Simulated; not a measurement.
Values are calculated unless marked as measured or tabulated.
Pu4+, configuration [Rn] 5f4 (the NIST ground configuration).

Code: a radial shooting solver on a logarithmic mesh with Libxc functionals. Model: Dirac Kohn-Sham, LDA (Slater exchange, Perdew-Wang correlation), spin-unpolarised, spherical densities, finite nucleus; open shells fill j = l - 1/2 first; Fermi nuclear charge, rms radius 5.8948 fm.

Energy parts (eV):
part                       energy
total                  -806880.10
kinetic                 997919.83
electron-nucleus      -2088152.25
Hartree                 296463.52
exchange-correlation    -13111.21

Orbitals (lengths in bohr, moments of r in powers of bohr):
orbital  occ.  eigenvalue (eV)   <1/r>  small-component weight
1s1/2       2        -121823.6   127.2                1.34e-01
2s1/2       2        -22976.70   32.32                3.17e-02
2p1/2       2        -22207.06   32.33                3.19e-02
2p3/2       4        -17950.78   23.36                2.67e-02
3s1/2       2        -5871.887   11.74                1.09e-02
3p1/2       2        -5514.314   11.66                1.09e-02
3p3/2       4        -4528.267   9.283                9.35e-03
3d3/2       4        -3953.517   9.190                9.25e-03
3d5/2       6        -3755.640   8.721                8.88e-03
4s1/2       2        -1545.178   5.038                3.99e-03
4p1/2       2        -1381.762   4.934                3.90e-03
4p3/2       4        -1121.585   4.113                3.31e-03
4d3/2       4        -859.1565   3.938                3.10e-03
4d5/2       6        -811.5999   3.772                2.96e-03
4f5/2       6        -466.0165   3.516                2.62e-03
4f7/2       8        -453.3858   3.454                2.56e-03
5s1/2       2        -379.0641   2.257                1.32e-03
5p1/2       2        -314.1320   2.148                1.22e-03
5p3/2       4        -250.3551   1.841                1.02e-03
5d3/2       4        -154.5213   1.622                8.19e-04
5d5/2       6        -144.9702   1.559                7.74e-04
6s1/2       2         -89.2567  0.9692                3.37e-04
6p1/2       2         -69.5225  0.8714                2.78e-04
6p3/2       4         -58.0328  0.7511                2.19e-04
5f5/2       4         -43.5458   1.075                3.94e-04
5f7/2       0         -42.3085   1.052                3.79e-04
6d3/2       0         -34.3512  0.5705                1.30e-04
6d5/2       0         -33.1853  0.5514                1.22e-04
7s1/2       0         -31.4298  0.4413                8.83e-05
7p1/2       0         -25.7181  0.3938                7.33e-05
7p3/2       0         -23.0170  0.3560                6.33e-05
6f5/2       0         -15.4905  0.3262                5.18e-05
6f7/2       0         -15.3640  0.3238                5.16e-05

The highest occupied level is 5f5/2 at -43.546 eV. For comparison, the ionisation energy in NIST's Atomic Spectra Database is 49 eV (theoretical). In exact Kohn-Sham theory the highest level is minus the ionisation energy, but local and semilocal functionals leave it too shallow, through self-interaction and a potential that decays too fast; potentials with the right tail come closer. Summed over all electrons, <r^2> = 46.82 bohr^2, which gives a Langevin (diamagnetic) susceptibility term of -37.1 x 10^-6 cm^3/mol.

Beside tabulated values, note that spin-unpolarised runs miss the spin-polarisation part of the exchange energy of open shells.

Timing: the calculation behind this needed 0.19 s (wall time) on one thread (processor not recorded).
